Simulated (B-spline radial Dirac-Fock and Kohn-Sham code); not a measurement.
These are calculated numbers from a radial finite-basis atomic code; the model is configuration-average Dirac-Fock orbitals.

**Question.** This computed X-ray form factor belongs to an atom or ion in its tabulated ground configuration. Which?

```csv
sin θ/λ (Å⁻¹),f₀
0.1,94.316
0.15,91.235
0.25,83.047
0.3,78.568
0.5,62.603
1,40.610
1.1,37.871
1.8,24.281
2,21.518
```

**Answer.** Lr⁶⁺, with 97 electrons in [Rn] 5f11. f₀ tends to the number of electrons as s goes to zero, which the first rows give only roughly, and the rate of fall reflects the nuclear charge, 103.

**Question.** This computed X-ray form factor belongs to an atom or ion in its tabulated ground configuration. Which?

```
sin θ/λ (Å⁻¹)      f₀
         0.09  52.735
         0.17  52.062
         0.26  50.845
         0.57  43.779
          0.7  40.050
         0.86  35.369
         1.05  30.165
          3.5   9.129
         4.28   6.785
```

**Answer.** At³²⁺, with 53 electrons in [Kr] 4d10 4f7. f₀ tends to the number of electrons as s goes to zero, which the first rows give only roughly, and the rate of fall reflects the nuclear charge, 85.
